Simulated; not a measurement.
Geometry (Å), basis cc-pV(T+d)Z:
```xyz
2

Cl     0.00000     0.00000    -1.35531
Cl     0.00000     0.00000     1.35531
```

Output of a run of the program:

```
WARN dft: RAYON_NUM_THREADS=1 ignored (pool sized by the plan → 1); use --threads N
Functional definition: PBE
integrals: 0.03 GiB planned
468 factors; integrals over basis functions are off by at most 1.4e-3 eV
mean field: 0.16 GiB planned
mean field evaluation 1: about -25037.0911 eV, gradient 1.3e1 eV
mean field evaluation 2: about -25037.0884 eV, gradient 1.3e1 eV
mean field evaluation 4: about -25037.8011 eV, gradient 1.7e0 eV
mean field evaluation 8: about -25037.8105 eV, gradient 1.3e-2 eV
mean field evaluation 16: about -25037.8105 eV, gradient 2.4e-6 eV
mean field -25037.81051525 eV, -920.1225651978 hartree, gradient 1.5e-6 eV, S^2 0.751833; 0 other end points of the search recorded, 0 dependent functions left out
10 core orbitals not correlated
reference -25008.77496019 eV, -919.0555282304 hartree; 8, 7 occupied and 60, 61 virtual orbitals, 468 factors
Total energy: -25026.28862263 eV, -919.6991434539 hartree
```

Write an input that produces this run.

Several could match; the one computed here: 
```yaml
crystal:
  periodic: [false, false, false]
  atoms:
    - {symbol: Cl, position_ang: [-0.00000000, -0.00000000, -1.35530721]}
    - {symbol: Cl, position_ang: [0.00000000, 0.00000000, 1.35530721]}
basis:
  gaussian:
    orbitals: cc-pV_T+d_Z.json
hamiltonian:
  xc: pbe
total_charge: -1
magnetization: {spin_polarized: true, initial_magnetization: 1}
correlation: {method: rpa, electrons: outside_noble_gas}
``` A basis named .json is the Basis Set Exchange file of that set.

Keys are those of the program.
